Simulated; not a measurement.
The numbers below are computed, except where a source is named.
Ac, configuration [Rn] 6d1 7s2. Level of theory: scalar-relativistic Kohn-Sham, MS2 meta-GGA, spin-polarised, spherical densities, finite nucleus; open shells are filled with parallel spins first (spin-orbit coupling, left out, can overturn this in heavy ions); meta-GGA in the generalised Kohn-Sham scheme; Fermi nuclear charge, rms radius 5.6697 fm (a radial shooting solver on a logarithmic mesh with Libxc functionals).

X-ray form factor f0, the Fourier transform of the density (f0(0) = 89):

sin(theta)/lambda (1/angstrom),f0 (electrons)
0.05,87.132
0.1,83.042
0.15,78.610
0.2,74.318
0.25,70.203
0.3,66.339
0.4,59.502
0.5,53.658
0.6,48.542
0.8,40.167
1,33.845
1.25,27.736
1.5,22.938
2,16.777

The run behind this took 0.35 s of wall time on one thread (processor not recorded).
